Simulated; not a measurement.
Valence configurations of Rn3+. All-electron calculation, scalar-relativistic Kohn-Sham, PBEsol, spin-polarised, spherical densities, point nucleus; open shells are filled with parallel spins first (spin-orbit coupling, left out, can overturn this in heavy ions). Program: a radial shooting solver on a logarithmic mesh with Libxc functionals. Energies are relative to [Hg] 6p3; eigenvalues in eV for spin up.

| valence | E (eV) | moment (Bohr magnetons) | e(4f) | e(5d) | e(6p) | e(6s) |
|---|---|---|---|---|---|---|
| [Hg] 6p3 | 0.000 | 3 | -248.21 | -77.490 | -35.684 | -51.966 |
| [Xe] 4f13 5d10 6s2 6p4 | 224.87 | 3 | -272.17 | -85.361 | -37.409 | -54.751 |
| [Xe] 4f13 5d9 6s2 6p5 | 275.39 | 3 | -279.88 | -91.103 | -38.825 | -57.079 |
| [Xe] 4f13.5 5d10 6s2 6p3.5 | 109.96 | 3 | -260.12 | -81.408 | -36.556 | -53.367 |
| [Xe] 4f14 5d9 6s2 6p4 | 45.272 | 3 | -255.80 | -83.193 | -37.160 | -54.356 |
| [Xe] 4f14 5d10 6p5 | 35.020 | 1 | -251.87 | -80.601 | -36.602 | - |
| [Xe] 4f12 5d10 6s2 6p5 | 469.84 | 3 | -296.66 | -93.371 | -39.073 | -57.476 |
| [Xe] 4f14 5d8 6s2 6p5 | 93.262 | 3 | -263.39 | -88.832 | -38.569 | -56.667 |
| [Xe] 4f13 5d8 6s2 6p6 | 328.83 | 3 | -287.59 | -96.786 | -40.193 | -59.338 |
| [Xe] 4f12 5d10 6s1 6p6 | 488.32 | 3 | -298.41 | -94.976 | -39.775 | -58.497 |

NIST lists [Hg] 6p3 as the ground configuration; this level of theory agrees among the configurations tried. The energies are those of spherical high-spin densities, not of single terms.

Cost: 10 timed runs behind this needed 0.38 to 0.43 s of wall time each (median 0.4 s), on one thread (processor not recorded).
